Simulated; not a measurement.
ZnMe(SMe) (C2H6SZn). Total charge 0; singlet. Geometry PBE-D4/def2-SVP, basis def2-TZVP.

| run | HOMO (eV) | LUMO (eV) |
| --- | --- | --- |
| A | -6.27 | -0.81 |
| B | -5.34 | -1.31 |
| C | -7.81 | 0.26 |
| D | -6.01 | -0.75 |
| E | -7.53 | 0.12 |
| F | -5.58 | -1.02 |

B3LYP takes the VWN-RPA correlation.

Task: The runs used B3LYP, BHLYP, CAM-B3LYP, PBE, r2SCAN, r2SCANh. Estimate which is which.

Result: A B3LYP (20 % exact exchange); B PBE (0 % exact exchange); C CAM-B3LYP (range-separated); D r2SCANh (10 % exact exchange); E BHLYP (50 % exact exchange); F r2SCAN (0 % exact exchange). Exact exchange lowers occupied and raises empty levels; among semilocal functionals meta-GGAs tend to open the gap a little, and such runs are hard to tell apart. The gap grows from 4.03 eV (PBE) to 8.08 eV (CAM-B3LYP).

Timing: 6 timed runs behind this (inputs of 10 atoms) took 1.7 to 4.4 s of wall time each (median 2.6 s), on 4 threads of Arm Neoverse V1. Among them: PBE-D4/def2-TZVP single point, 1.7 s. The hosts were shared, so the times are rough. The program was a development build.
